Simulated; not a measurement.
Calculated with an electronic-structure code (gas phase, PBE0-D4/def2-TZVP geometries, no zero-point term in ΔE). CBS: MP2 limit from def2 TZ/QZ plus the TZ coupled-cluster correction, frozen cores. This one scheme is used for every species, atoms too. DFT in def2-TZVPP. B3LYP here is the variant with VWN-RPA as its local correlation; programs differ in this. No spin–orbit coupling; open shells (•) take unrestricted orbitals. Spin–orbit coupling would lower the free atoms: a little for B, C, O; clearly for Ga. Elements past krypton have def2 core potentials. Bonds to Ga, Sb are less sure, by a few kJ/mol each and by 10 to 20 or more in all where they break to atoms, as the def2 sets lack core-valence functions. Scalar relativity is left out up to krypton. One conformer a species, not always the lowest. Close contacts that the SMILES don't draw, and that count in the energies: H···Ga 2.02 Å in `CB[CH2][SbH][GaH][OH]`.

Consider the atomization: `CB[CH2][SbH][GaH][OH]` → B• + 2 C• + Ga• + 9 H• + O• + Sb•.

| level | ΔE (kJ/mol) | difference from CCSD(T)/CBS |
| --- | --- | --- |
| revPBE-D4 | 5084.6 | -56.6 |
| r2SCAN-D4 | 5150.5 | 9.3 |
| B3LYP-D4 | 5118.9 | -22.3 |
| BHLYP-D4 | 4992.0 | -149.2 |
| ωB97X-V | 5139.7 | -1.5 |
| BLYP | 5009.3 | -131.9 |
| PBE0 | 5091.7 | -49.5 |
| r2SCAN0 | 5066.7 | -74.5 |
| CCSD/def2-SVP | 4771.6 | -369.6 |
| CCSD/CBS(def2) | 5058.6 | -82.6 |
| CCSD(T)/CBS | 5141.2 | 0 |

Largest T1 diagnostic among the species: 0.014.

Leaving LDA and LC-ωPBE aside and taking each functional with its dispersion term where it has one, the values, not all of them listed here, spread over 214.8 kJ/mol, from BHLYP-D4 to PBE-D4. LDA lies +704.1 kJ/mol from PBE without D4, its usual overbinding. The D4 term adds +71.1 kJ/mol with B3LYP and +37.7 kJ/mol with PBE0; it sums over pairs of atoms, weighted by their polarisabilities, and B3LYP, whose exchange is more repulsive, gets the larger term. In def2-TZVPP, CCSD(T) changes the Hartree–Fock value by +1320.8 kJ/mol (the triples alone add +82.6 kJ/mol) and MP2 changes it by +1376.2 kJ/mol; breaking electron pairs costs correlation energy, which Hartree–Fock lacks.

For atomizations the MP2-based limit and the directly extrapolated one differ by several kJ/mol either way, and by 10 to 25 for some Ge, Se and Sn compounds, so smaller differences from it don't rank the levels.

Wall-clock times of runs on species here (15 atoms): revPBE-D4/def2-TZVPP single point, 8 s; LC-wPBE/def2-TZVPP single point, 10 s; BHLYP-D4/def2-TZVPP single point, 12 s; wB97X-V/def2-TZVPP single point, 12 s; B3LYP-D4/def2-TZVPP single point, 18 s; CCSD(T)/def2-TZVPP single point, 2.6 min. They ran on one NVIDIA H100 GPU, with 2 threads of AMD EPYC 7R13. The hosts and some GPUs were shared, so the times are rough. The program was a development build.
